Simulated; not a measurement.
Problem. Species: Th IV. Configuration: [Hg] 5f(5/2: 1, 7/2: 0) 6p(1/2: 2, 3/2: 3) 7s1 (not the ground configuration). All-electron calculation, Dirac Kohn-Sham, BLYP, spin-unpolarised, spherical densities, finite nucleus; Fermi nuclear charge, rms radius 5.7848 fm. Program: a radial shooting solver on a logarithmic mesh with Libxc functionals. Some entries of the table are withheld. Estimate them.

orbital,occ.,eigenvalue (hartree),<r> (bohr),<1/r> (bohr^-1)
1s1/2,2,-4031.249,(1),117.8
2s1/2,2,-747.4543,0.05847,(2)
2p1/2,2,(3),0.04745,29.64
2p3/2,4,(4),0.05741,22.22
3s1/2,2,-187.8826,0.1521,10.82
3p1/2,2,-175.6899,0.1430,10.73
3p3/2,4,-146.7925,0.1610,8.776
3d3/2,4,-127.0648,0.1390,8.679
3d5/2,6,-121.1328,0.1443,8.275
4s1/2,2,-47.80748,0.3317,4.632
4p1/2,2,-42.32378,0.3303,4.524
4p3/2,4,-34.87594,0.3664,3.850
4d3/2,4,-26.02528,0.3643,3.667
4d5/2,6,-24.64742,0.3753,3.526
4f5/2,6,-13.03603,0.3677,3.248
4f7/2,8,-12.68482,0.3732,3.195
5s1/2,2,-11.13909,0.6985,2.035
5p1/2,2,-9.04710,0.7290,1.924
5p3/2,4,-7.34104,0.8086,1.676
5d3/2,4,-4.27239,0.9160,1.449
5d5/2,6,-4.02250,0.9447,1.397
6s1/2,2,-2.50396,1.535,0.8646
6p1/2,2,-1.89730,1.704,0.7706
6p3/2,3,-1.60124,1.906,0.6762
5f5/2,1,-0.96174,1.517,0.8677
5f7/2,0,-0.93708,1.549,0.8489
7s1/2,1,-0.83034,3.343,0.3831

Solution. 
(1) 1s1/2 <r> (bohr): 0.01411
(2) 2s1/2 <1/r> (bohr^-1): 29.66
(3) 2p1/2 eigenvalue (hartree): -720.9576
(4) 2p3/2 eigenvalue (hartree): -594.7791

The calculation behind this needed 0.29 s on one thread (processor not recorded).
